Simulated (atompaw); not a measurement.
# LDA (PW92) PAW (atompaw) dataset for Tb, scalar-relativistic all-electron reference.

The input file (atompaw 4.2.0.5):

```
Tb 65
LDA-PW scalarrelativistic loggrid 2001 logderivrange -7 5 301
6 6 5 4 0 0
6 0 0
6 1 0
5 2 0
4 3 9
0 0 0
c
c
c
c
v
v
c
c
c
v
v
c
c
v
v
3
3.00 2.65 2.65 3.00
n
n
y
1.3
n
y
3.5
n
custom polynom gramschmidtortho sinc
bessel
2.30
2.45
2.85
3.00
3.00
3.00
1.05
1.05
PWSCFOUT
UPFDX 0.0125d0 UPFXMIN -7.d0 UPFZMESH 65.d0
END
```

Command:

```bash
atompaw < Tb.input > Tb.log
```

Output (summary file):

```
Completed calculations for Tb (AE)

 Exchange-correlation type: LDA, Perdew-Wang correlation

 Radial integration grid is logarithmic
 r0 =   1.0423744E-04 h =   6.7754336E-03   n =      2001 rmax =   8.0000000E+01

 Scalar relativistic calculation

 AEatom converged in  46 iterations
   nz     =  65.00
   delta  =       2.607418288055E-17

 All Electron Orbital energies:
  n  l      occupancy      energy
  1  0      2.0000000E+00 -3.8092751E+03
  2  0      2.0000000E+00 -6.3238696E+02
  3  0      2.0000000E+00 -1.4100713E+02
  4  0      2.0000000E+00 -2.8701988E+01
  5  0      2.0000000E+00 -4.5329262E+00
  6  0      0.0000000E+00 -1.0537217E+00
  2  1      6.0000000E+00 -5.6227625E+02
  3  1      6.0000000E+00 -1.1938707E+02
  4  1      6.0000000E+00 -2.1581046E+01
  5  1      6.0000000E+00 -2.8599669E+00
  6  1      0.0000000E+00 -7.2856886E-01
  3  2      1.0000000E+01 -9.1161198E+01
  4  2      1.0000000E+01 -1.1807547E+01
  5  2      0.0000000E+00 -1.0113237E+00
  4  3      9.0000000E+00 -1.2588860E+00

 Total energy
   Total                    :   -23401.10261333079688

 ---
 Completed calculations for Tb (SC)

 Exchange-correlation type: LDA, Perdew-Wang correlation

 Radial integration grid is logarithmic
 r0 =   1.0423744E-04 h =   6.7754336E-03   n =      2001 rmax =   8.0000000E+01

 Scalar relativistic calculation

 SCatom converged in   1 iterations
   nz     =  65.00
   delta  =       7.489036379685E-17

 Valence Electron Orbital energies:
  n  l      occupancy      energy
   5  0      2.0000000E+00 -4.5329262E+00
   6  0      0.0000000E+00 -1.0537217E+00
   5  1      6.0000000E+00 -2.8599669E+00
   6  1      0.0000000E+00 -7.2856886E-01
   5  2      0.0000000E+00 -1.0113237E+00
   4  3      9.0000000E+00 -1.2588860E+00

 Total energy
   Total                    :   -23401.10261333275048
   Valence                  :     -711.74947126075574

 PAW parameters:
       lmax =            3
         rc =    3.0122384962349251
        irc =         1517
   rc_shape =    2.6663785307907548
    rc_vloc =    2.6663785307907548
    rc_core =    3.0122384962349251
   Vloc: truncated form - Vps(r)=A.sin(qr)/r for r<rc
   Projector type: polynomial pseudization + Gram-Schmidt ortho.
   Sinc^2 compensation charge shape zeroed at   2.6664E+00

 Number of basis functions     8
 No.   n  nodes  l      Energy         Cp coeff         Occ
  1    5    4    0   -0.4532926E+01  0.1000000E+01  0.2000000E+01
  2    6    5    0   -0.1053722E+01  0.6697685E-01  0.0000000E+00
  3    5    3    1   -0.2859967E+01  0.1000000E+01  0.6000000E+01
  4    6    4    1   -0.7285689E+00  0.9137527E+00  0.0000000E+00
  5    5    2    2   -0.1011324E+01  0.1000000E+01  0.0000000E+00
  6  999    3    2    0.1300000E+01 -0.4387627E+00  0.0000000E+00
  7    4    0    3   -0.1258886E+01  0.1000000E+01  0.9000000E+01
  8  999    1    3    0.3500000E+01  0.7608263E+00  0.0000000E+00

 Eigenvalues of overlap operator (in the basis of projectors):
    1        6.51655552E-01
    2        8.35830797E-01
    3        1.66395145E+00
    4        1.86278985E+00
    5        2.56547414E+00
    6        1.19774677E+01
    7        1.36920078E+01
    8        6.66909156E+01

 Orbital leakage outside PAW augmentation regions
   orb  is_core?  %out_of_sphere
   1 0    T           0.00
   2 0    T           0.00
   3 0    T           0.00
   4 0    T           0.00
   5 0    F           0.26
   6 0    F          61.58
   2 1    T          -0.00
   3 1    T           0.00
   4 1    T           0.00
   5 1    F           1.68
   6 1    F          82.55
   3 2    T           0.00
   4 2    T           0.00
   5 2    F          24.76
   4 3    F           0.66

 Summary of PAW energies
   Total valence energy     :   -711.74946963908053
   Smooth energy            :    109.19535342219852
   One center               :   -820.94482306127907
   Smooth kinetic           :    111.53367088465433
   Vloc energy              :      8.76059749783768
   Smooth exch-corr         :    -14.11897212698389
   One-center xc            :   -481.53698008721449
```

The run took about 26 s on one core of a shared server CPU.
